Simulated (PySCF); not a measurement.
Isomers of C4H5Br and their computed core-level spectra.

Computed, not measured: delta-SCF UKS SCAN, pcX-2 on the ionised atom, pcseg-1 elsewhere, spin-free X2C (PySCF 2.14.0). Geometries: PBE0-D3(BJ)/def2-SVP; isolated species, one conformer each.

Line lists (1s up to Mg, 2p3/2 beyond, nothing for Br; areas count atoms within a level, one atom standing for each set equivalent by bonding):
1. C 1s: 290.02 (area 1), 290.78 (area 1), 290.87 (area 1), 291.26 (area 1) eV
2. C 1s: 290.52 (area 1), 290.95 (area 1), 291.13 (area 1), 291.93 (area 1) eV
3. C 1s: 290.22 (area 1), 290.25 (area 1), 291.01 (area 1), 291.92 (area 1) eV
4. C 1s: 290.56 (area 1), 291.03 (area 1), 291.21 (area 1), 292.78 (area 1) eV
5. C 1s: 291.04 (area 1), 291.27 (area 2), 291.85 (area 1) eV
6. C 1s: 290.64 (area 1), 291.07 (area 1), 291.09 (area 1), 291.37 (area 1) eV

Structures:
A. `C#C[C@H](C)Br`
B. `C=C/C=C/Br`
C. `Br[C@]12C[C@H]1C2`
D. `C=C1C[C@H]1Br`
E. `C=CC(=C)Br`
F. `C1(CC1)=CBr`

Which list belongs to which compound?

- 1 = B: another candidate has the same counts of sites, so positions decide. C 1s: 290.02 terminal =CH2 carbon, 290.78 alkene CH carbon, 290.87 alkene CH carbon, 291.26 alkene CH carbon.
- 2 = D: another candidate has the same counts of sites, so positions decide. C 1s: 290.52 terminal =CH2 carbon, 290.95 fully substituted alkene carbon, 291.13 allylic carbon, 291.93 sp3 C–Br carbon.
- 3 = E: another candidate has the same counts of sites, so positions decide. C 1s: 290.22 terminal =CH2 carbon, 290.25 terminal =CH2 carbon, 291.01 alkene CH carbon, 291.92 fully substituted alkene carbon.
- 4 = A: another candidate has the same counts of sites, so positions decide. C 1s: 290.56 terminal alkyne carbon, 291.03 alkyne carbon, 291.21 methyl carbon, 292.78 sp3 C–Br carbon.
- 5 = C: no other candidate has these counts of sites. C 1s: 291.04 sp3 carbon at a ring junction, 291.27 three-membered-ring carbon (×2), 291.85 sp3 C–Br carbon.
- 6 = F: another candidate has the same counts of sites, so positions decide. C 1s: 290.64 fully substituted alkene carbon, 291.07 allylic carbon, 291.09 allylic carbon, 291.37 alkene CH carbon.

5 of these hole states are spin-contaminated (⟨S²⟩ up to 0.93, against 0.75; counted from 0.85) and less certain.

Time and hardware: 6 timed runs behind this (inputs of 10 atoms) took 16 to 58 s of wall time each (median 30 s), on one thread (processor not recorded).
